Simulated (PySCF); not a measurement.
Isomers of C4H9NO2Si2.

All values: PBE0/pcSseg-1 (PySCF) at GFN2-xTB geometries, gas phase, one conformer each.

(1) Rank by the highest IAO charge on any atom, highest value first.
A. `[O:1]=[C:2]([OH:3])[C:4]#[C:5][CH2:6][N:7]([SiH3:8])[SiH3:9]` with O1–C2–O3–H 0°, C5–C6–N7–Si8 81°
B. `[CH2:1]=[CH:2][Si@@:3]([OH:4])([CH:5]=[O:6])[SiH2:7][N:8]=[CH2:9]` with C1–C2–Si3–O4 24°, C2–Si3–O4–H -75°, C2–Si3–C5–O6 66°, C2–Si3–Si7–N8 71°, Si3–Si7–N8–C9 -112°
C. `[CH2:1]=[CH:2][O:3][Si@:4]([OH:5])([SiH3:6])[CH2:7][C:8]#[N:9]` with C1–C2–O3–Si4 -7°, C2–O3–Si4–O5 61°, O3–Si4–O5–H 63°, O3–Si4–C7–C8 -87°
D. `[CH3:1][SiH2:2][c:3]1[n:4][o:5][cH:6][c:7]1[O:8][SiH3:9]` with C1–Si2–C3–N4 0°, C6–C7–O8–Si9 0°

(2) Rank by the highest Hirshfeld charge on any atom, highest value first.
A. `[CH2:1]=[CH:2][O:3][Si@:4]([OH:5])([SiH3:6])[CH2:7][C:8]#[N:9]` with C1–C2–O3–Si4 -7°, C2–O3–Si4–O5 61°, O3–Si4–O5–H 63°, O3–Si4–C7–C8 -87°
B. `[O:1]=[C:2]([OH:3])[C:4]#[C:5][CH2:6][N:7]([SiH3:8])[SiH3:9]` with O1–C2–O3–H 0°, C5–C6–N7–Si8 81°
C. `[CH3:1][SiH2:2][c:3]1[n:4][o:5][cH:6][c:7]1[O:8][SiH3:9]` with C1–Si2–C3–N4 0°, C6–C7–O8–Si9 0°

(3) Rank by the lowest IAO charge on any atom, lowest value first.
A. `[SiH3:1][CH2:2][c:3]1[n:4][o:5][cH:6][c:7]1[O:8][SiH3:9]` with Si1–C2–C3–N4 104°, C6–C7–O8–Si9 1°
B. `[CH3:1][SiH2:2][c:3]1[n:4][o:5][cH:6][c:7]1[O:8][SiH3:9]` with C1–Si2–C3–N4 0°, C6–C7–O8–Si9 0°
C. `[CH2:1]=[CH:2][O:3][Si@:4]([OH:5])([SiH3:6])[CH2:7][C:8]#[N:9]` with C1–C2–O3–Si4 -7°, C2–O3–Si4–O5 61°, O3–Si4–O5–H 63°, O3–Si4–C7–C8 -87°
D. `[O:1]=[C:2]([OH:3])[C:4]#[C:5][CH2:6][N:7]([SiH3:8])[SiH3:9]` with O1–C2–O3–H 0°, C5–C6–N7–Si8 81°
E. `[SiH3:1][O:2][CH2:3][c:4]1[cH:5][n:6][o:7][c:8]1[SiH3:9]` with Si1–O2–C3–C4 -174°, O2–C3–C4–C5 176°

Results:

(1) C (+1.208 e), B (+0.964 e), D (+0.875 e), A (+0.738 e).

(2) A (+0.427 e), C (+0.400 e), B (+0.349 e).

(3) C (-0.782 e), D (-0.760 e), B (-0.714 e), E (-0.633 e), A (-0.579 e).

All values together:

```json
{"SMILES": "C[SiH2]c1nocc1O[SiH3]", "μ (D)": "2.81", "HOMO (eV)": "-7.10", "LUMO (eV)": "-0.49", "lowest IAO charge (e)": "-0.714 (C)", "highest IAO charge (e)": "+0.875 (Si)", "lowest Hirshfeld charge (e)": "-0.208 (C)", "highest Hirshfeld charge (e)": "+0.400 (Si)"}
{"SMILES": "C=CO[Si@](O)([SiH3])CC#N", "μ (D)": "3.11", "HOMO (eV)": "-7.34", "LUMO (eV)": "-0.38", "lowest IAO charge (e)": "-0.782 (O)", "highest IAO charge (e)": "+1.208 (Si)", "lowest Hirshfeld charge (e)": "-0.297 (O)", "highest Hirshfeld charge (e)": "+0.427 (Si)"}
{"SMILES": "[SiH3]Cc1nocc1O[SiH3]", "μ (D)": "3.45", "HOMO (eV)": "-7.09", "LUMO (eV)": "-0.30", "lowest IAO charge (e)": "-0.579 (O)", "highest IAO charge (e)": "+0.875 (Si)", "lowest Hirshfeld charge (e)": "-0.186 (O)", "highest Hirshfeld charge (e)": "+0.399 (Si)"}
{"SMILES": "C=C[Si@@](O)(C=O)[SiH2]N=C", "μ (D)": "4.00", "HOMO (eV)": "-6.65", "LUMO (eV)": "-1.50", "lowest IAO charge (e)": "-0.781 (O)", "highest IAO charge (e)": "+0.964 (Si)", "lowest Hirshfeld charge (e)": "-0.297 (O)", "highest Hirshfeld charge (e)": "+0.347 (Si)"}
{"SMILES": "O=C(O)C#CCN([SiH3])[SiH3]", "μ (D)": "1.84", "HOMO (eV)": "-7.41", "LUMO (eV)": "-1.35", "lowest IAO charge (e)": "-0.760 (N)", "highest IAO charge (e)": "+0.738 (Si)", "lowest Hirshfeld charge (e)": "-0.263 (O)", "highest Hirshfeld charge (e)": "+0.349 (Si)"}
{"SMILES": "[SiH3]OCc1cnoc1[SiH3]", "μ (D)": "4.24", "HOMO (eV)": "-7.41", "LUMO (eV)": "-0.62", "lowest IAO charge (e)": "-0.633 (O)", "highest IAO charge (e)": "+0.871 (Si)", "lowest Hirshfeld charge (e)": "-0.190 (O)", "highest Hirshfeld charge (e)": "+0.393 (Si)"}
```

Conformers: `[CH3:1][SiH2:2][c:3]1[n:4][o:5][cH:6][c:7]1[O:8][SiH3:9]` with C1–Si2–C3–N4 0°, C6–C7–O8–Si9 0°; `[CH2:1]=[CH:2][O:3][Si@:4]([OH:5])([SiH3:6])[CH2:7][C:8]#[N:9]` with C1–C2–O3–Si4 -7°, C2–O3–Si4–O5 61°, O3–Si4–O5–H 63°, O3–Si4–C7–C8 -87°; `[SiH3:1][CH2:2][c:3]1[n:4][o:5][cH:6][c:7]1[O:8][SiH3:9]` with Si1–C2–C3–N4 104°, C6–C7–O8–Si9 1°; `[CH2:1]=[CH:2][Si@@:3]([OH:4])([CH:5]=[O:6])[SiH2:7][N:8]=[CH2:9]` with C1–C2–Si3–O4 24°, C2–Si3–O4–H -75°, C2–Si3–C5–O6 66°, C2–Si3–Si7–N8 71°, Si3–Si7–N8–C9 -112°; `[O:1]=[C:2]([OH:3])[C:4]#[C:5][CH2:6][N:7]([SiH3:8])[SiH3:9]` with O1–C2–O3–H 0°, C5–C6–N7–Si8 81°; `[SiH3:1][O:2][CH2:3][c:4]1[cH:5][n:6][o:7][c:8]1[SiH3:9]` with Si1–O2–C3–C4 -174°, O2–C3–C4–C5 176°.

Run times: 6 timed runs behind this (PBE0/pcSseg-1 NMR shielding; inputs of 18 atoms) took 65 to 79 s of wall time each (median 78 s), on one thread of Arm Neoverse N1 or Arm Neoverse V1. The hosts were shared with other jobs, which can slow a run.
